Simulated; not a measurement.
Energy difference R1 + R2 → P1 + P2, each structure at its B3LYP-D3(BJ)/def2-SVP stationary point, reached from a drawn start (curvature not checked).
P1, C4H12Si (SMILES C[Si](C)(C)C) (charge 0, multiplicity 1):
```xyz
17

Si    -0.00001    -0.00001     0.00000
C      1.11740     1.11384     1.03929
H      1.72353     1.77730     0.40036
H      0.52543     1.75032     1.71772
H      1.80994     0.51827     1.65694
C      1.06127    -1.06723    -1.14200
H      1.75011    -1.70558    -0.56423
H      0.43554    -1.72716    -1.76550
H      1.66922    -0.44386    -1.81847
C     -1.16399     1.06720    -1.03712
H     -0.59969     1.73132    -1.71262
H     -1.82896     0.44389    -1.65768
H     -1.79945     1.70126    -0.39683
C     -1.01470    -1.11384     1.13982
H     -1.64890    -0.51829     1.81725
H     -1.67547    -1.78009     0.56076
H     -0.36136    -1.74746     1.76229
```
R1: C3H9Si (SMILES C[Si](C)C), charge 0, multiplicity 2.
R2: C4H12Ti (SMILES [CH3][Ti]([CH3])([CH3])[CH3]), charge 0, multiplicity 1.
P2, C3H9Ti (SMILES [CH3][Ti]([CH3])[CH3]) (charge 0, multiplicity 2):
```xyz
13

Ti    -0.00004    -0.00003     0.40419
C      2.04975    -0.02984     0.00714
H      2.36792     0.86478    -0.55687
H      2.59099    -0.03802     0.97522
H      2.34167    -0.93306    -0.55736
C     -0.99899     1.78994     0.00638
H     -0.36247     2.49455    -0.55758
H     -1.93232     1.61792    -0.55841
H     -1.26349     2.26263     0.97425
C     -1.05066    -1.76009     0.00601
H     -1.32886    -2.22499     0.97382
H     -1.97855    -1.56093    -0.55882
H     -0.43486    -2.48285    -0.55798
```

P less R. No zero-point or thermal terms; singlets are restricted closed shells; open shells are unrestricted; no spin–orbit coupling. The spin states of the d-block species are the ones drawn and need not be the lowest.

Correlated levels freeze the cores.

Programs: an electronic-structure code. All values are computed, each at the level named.

**Question.** Predict the reaction energy from CCSD(T)/def2-TZVPP.

**Answer.** -33.5 kcal/mol

**Question.** Estimate the reaction energy that BLYP/def2-TZVPP returns for this input.

**Answer.** -23.4 kcal/mol

**Question.** What is the computed reaction energy (SCS-MP2/def2-TZVPP)?

**Answer.** -32.0 kcal/mol
